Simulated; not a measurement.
Fr II, 86 electrons, occupied as [Rn]. Calculated with a radial shooting solver on a logarithmic mesh with Libxc functionals: non-relativistic Kohn-Sham, r2SCAN, spin-polarised, spherical densities, point nucleus; meta-GGA in the generalised Kohn-Sham scheme; relativity is left out, which matters for an element this heavy.

Unscreened Slater integrals over Kohn-Sham orbitals (eV). They are taken over the spin-up orbitals.

\begin{tabular}{lr}
integral & value \\ \hline
F0(6p,6p) & 10.708 \\
F2(6p,6p) & 5.8549 \\
F0(6p,6s) & 11.394 \\
G1(6p,6s) & 7.7431 \\
F0(6p,5d) & 13.226 \\
F2(6p,5d) & 4.0092 \\
G1(6p,5d) & 1.1202 \\
G3(6p,5d) & 1.0732 \\
F0(6p,5p) & 13.435 \\
F2(6p,5p) & 3.4645 \\
G0(6p,5p) & 0.57416 \\
G2(6p,5p) & 0.78957 \\
F0(6s,6s) & 12.276 \\
F0(6s,5d) & 14.856 \\
G2(6s,5d) & 1.7540 \\
F0(6s,5p) & 15.147 \\
G1(6s,5p) & 1.0201 \\
F0(5d,5d) & 23.978 \\
F2(5d,5d) & 12.727 \\
F4(5d,5d) & 8.6294 \\
F0(5d,5p) & 25.573 \\
F2(5d,5p) & 13.509 \\
G1(5d,5p) & 17.057 \\
G3(5d,5p) & 10.743 \\
F0(5p,5p) & 27.587 \\
F2(5p,5p) & 14.969 \\
\end{tabular}

Run time: the run behind this took 0.4 s of wall time on one thread (processor not recorded).
